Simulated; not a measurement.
Po22+, configuration [Kr] 4d10 4f14 5s2.

All-electron calculation, Dirac Kohn-Sham, relativistic LDA (MacDonald-Vosko exchange, VWN5 correlation), spin-unpolarised, spherical densities, finite nucleus; Fermi nuclear charge, rms radius 5.5628 fm. Program: a radial shooting solver on a logarithmic mesh with Libxc functionals.

Energy parts (hartree):
total: -21990.8263
kinetic: 25716.8314
electron-nucleus: -54538.7680
Hartree: 7157.0091
exchange-correlation: -325.8988

Orbitals (lengths in bohr, moments of r in powers of bohr; r(max) is where P^2 peaks; r(90%) holds 90 % of the orbital's charge):
1s1/2: occ. 2; eigenvalue (hartree) -3414.079; r(max) 0.009533; <r^2> 0.0003389; r(90%) 0.0287
2s1/2: occ. 2; eigenvalue (hartree) -632.7932; r(max) 0.05574; <r^2> 0.005059; r(90%) 0.102
2p1/2: occ. 2; eigenvalue (hartree) -609.8214; r(max) 0.04058; <r^2> 0.003543; r(90%) 0.0890
2p3/2: occ. 4; eigenvalue (hartree) -520.7922; r(max) 0.04849; <r^2> 0.004717; r(90%) 0.101
3s1/2: occ. 2; eigenvalue (hartree) -168.3724; r(max) 0.1567; <r^2> 0.03267; r(90%) 0.248
3p1/2: occ. 2; eigenvalue (hartree) -157.8466; r(max) 0.1456; <r^2> 0.02956; r(90%) 0.240
3p3/2: occ. 4; eigenvalue (hartree) -137.7781; r(max) 0.1615; <r^2> 0.03581; r(90%) 0.263
3d3/2: occ. 4; eigenvalue (hartree) -120.4097; r(max) 0.1249; <r^2> 0.02714; r(90%) 0.236
3d5/2: occ. 6; eigenvalue (hartree) -116.1363; r(max) 0.1293; <r^2> 0.02883; r(90%) 0.243
4s1/2: occ. 2; eigenvalue (hartree) -53.68295; r(max) 0.3502; <r^2> 0.1539; r(90%) 0.529
4p1/2: occ. 2; eigenvalue (hartree) -49.04294; r(max) 0.3469; <r^2> 0.1548; r(90%) 0.535
4p3/2: occ. 4; eigenvalue (hartree) -43.97800; r(max) 0.3786; <r^2> 0.1838; r(90%) 0.582
4d3/2: occ. 4; eigenvalue (hartree) -36.37178; r(max) 0.3677; <r^2> 0.1864; r(90%) 0.597
4d5/2: occ. 6; eigenvalue (hartree) -35.40724; r(max) 0.3771; <r^2> 0.1957; r(90%) 0.611
4f5/2: occ. 6; eigenvalue (hartree) -25.43045; r(max) 0.3270; <r^2> 0.1954; r(90%) 0.635
4f7/2: occ. 8; eigenvalue (hartree) -25.19434; r(max) 0.3312; <r^2> 0.1999; r(90%) 0.642
5s1/2: occ. 2; eigenvalue (hartree) -23.65267; r(max) 0.7199; <r^2> 0.6071; r(90%) 1.03

The highest occupied level is 5s1/2 at -643.62 eV. The electron density at the nucleus is 3.165e+06 e/bohr^3.

Cost: the calculation behind this took 0.13 s (wall time) on one thread (processor not recorded).
